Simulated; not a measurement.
Program: an electronic-structure code. Geometries: PBE0-D4/def2-TZVP. ΔE: electronic, gas phase. CCSD(T)/CBS adds triple-zeta CCSD(T) − MP2 to the extrapolated MP2 energy (def2 sets, frozen cores). Functionals use def2-TZVPP. B3LYP here is the variant with VWN-RPA as its local correlation; programs differ in this. HSE06 is defined as in plane-wave codes. def2 core potentials past Kr. For Te outer-core shells are correlated without core-valence functions, which leaves a few kJ/mol of doubt a bond. One conformer a species, not always the lowest.

Consider the ligand exchange at a B–O bond: `OB(O)O[SiH3]` + `CC(C)[TeH]` → `CC(C)[Te]B(O)O` + silanol.

`OB(O)O[SiH3]`:

Cartesian coordinates in Å:
```
O -0.455 1.576 0.445
B -0.572 0.663 -0.563
O -1.279 0.981 -1.687
O 0.022 -0.558 -0.430
Si 0.920 -1.178 0.811
H -0.908 2.400 0.251
H -1.291 0.262 -2.322
H 2.139 -0.361 1.035
H 0.118 -1.236 2.059
H 1.305 -2.549 0.401
```

`CC(C)[TeH]`:

```xyz
12

C    -1.402   -0.424    0.108
C    -0.119    0.382    0.041
C     1.082   -0.395    0.536
Te    0.138    1.031   -2.015
H    -2.268    0.153   -0.222
H    -1.336   -1.326   -0.506
H    -1.586   -0.742    1.140
H    -0.234    1.306    0.610
H     1.237   -1.298   -0.060
H     1.998    0.196    0.494
H     0.924   -0.699    1.578
H     1.566    1.815   -1.703
```

`CC(C)[Te]B(O)O`:

```xyz
16

C     1.601    0.344   -0.145
C     0.515   -0.696   -0.314
C     0.898   -1.793   -1.286
Te   -1.344    0.210   -0.993
B    -1.839    1.154    0.903
O    -2.950    1.925    1.079
O    -1.006    0.959    1.959
H     1.316    1.109    0.576
H     2.518   -0.138    0.216
H     1.832    0.833   -1.095
H     0.248   -1.122    0.654
H     1.818   -2.281   -0.948
H     1.090   -1.392   -2.285
H     0.122   -2.556   -1.370
H    -3.497    2.032    0.299
H    -1.320    1.413    2.749
```

`O[SiH3]`:

Cartesian coordinates in Å:
```
O 0.745 1.027 0.182
Si -0.343 -0.186 -0.061
H 1.666 0.787 0.285
H -0.044 -0.954 -1.301
H -1.664 0.472 -0.183
H -0.360 -1.146 1.078
```

```
             level  ΔE (kJ/mol)  difference from CCSD(T)/CBS
            B97M-V         98.7                         13.5
           PBE0-D4         84.1                         -1.1
        r2SCANh-D4         89.7                          4.5
        r2SCAN0-D4         92.1                          6.9
          BHLYP-D4        101.5                         16.3
               PBE         79.6                         -5.6
              PBE0         86.9                          1.7
             B3LYP         97.8                         12.6
           r2SCANh         90.8                          5.6
             HSE06         86.6                          1.4
       HF/def2-SVP        131.6                         46.4
SCS-MP2/def2-TZVPP         88.0                          2.8
   CCSD/def2-TZVPP         95.6                         10.4
     HF/def2-QZVPP        121.2                         36.0
SCS-MP2/def2-QZVPP         86.1                          0.9
      HF/CBS(def2)        121.3                         36.1
       CCSD(T)/CBS         85.2                            0
```

Largest T1 diagnostic among the species: 0.012.

From PBE to PBE0 (25 % exact exchange), in def2-TZVPP and without D4, ΔE moves by +7.3 kJ/mol. In def2-TZVPP, CCSD(T) changes the Hartree–Fock value by −30.6 kJ/mol (the triples alone add −6.0 kJ/mol) and MP2 changes it by −40.4 kJ/mol.

CCSD(T)/CBS has its own doubt, a few kJ/mol and more with outer-core shells, so smaller differences from it don't rank the levels.

Wall times of runs on species here (6 to 16 atoms): BHLYP-D4/def2-TZVPP single point (4 runs), 1 to 6 s each on 2 to 4 threads, plus one NVIDIA H100 GPU for one of the runs; r2SCAN0-D4/def2-TZVPP single point (4 runs), 1.9 to 6 s each on 2 to 4 threads, plus one NVIDIA H100 GPU for one of the runs; CCSD(T)/def2-SVP single point (4 runs), 0.4 to 9 s each on 2 to 4 threads, plus one NVIDIA H100 GPU for one of the runs; B97M-V/def2-TZVPP single point (4 runs), 2.6 to 12 s each on 2 to 4 threads, plus one NVIDIA H100 GPU for one of the runs; PBE0-D4/def2-TZVP relaxation (4 runs), 6 to 28 s each on 2 to 4 threads, plus one NVIDIA H100 GPU for one of the runs; PBE0-D4/def2-TZVP vibrational analysis (4 runs), 22 s to 3 min each on 2 to 4 threads, plus one NVIDIA H100 GPU for one of the runs. The processor was Arm Neoverse V1 (where recorded). Some hosts and some GPUs were shared, and the program was a development build.
